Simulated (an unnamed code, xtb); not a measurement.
Species: HSiO₂, charge 0, multiplicity 2. SMILES: [O][Si]O

Atoms: Si1, O2, O3, H4. Bonds: Si1-O2, Si1-O3, O3-H4.

Optimised bond lengths (Å) and angles (degrees) at several levels: GFN-FF with xtb; GFN2-xTB with xtb; HF/def2-TZVP with the unnamed code.

```csv
coordinate,GFN-FF,GFN2-xTB,HF/def2-TZVP
Si1-O2,…,1.509,1.489
Si1-O3,…,1.623,1.602
O3-H4,…,0.954,0.942
O2-Si1-O3,…,124.0,126.5
Si1-O3-H4,…,125.7,121.9
```

Task: What belongs in the gaps?

Result: 
- Si1-O2, GFN-FF: 1.547
- Si1-O3, GFN-FF: 1.634
- O3-H4, GFN-FF: 0.975
- O2-Si1-O3, GFN-FF: 108.7
- Si1-O3-H4, GFN-FF: 123.9
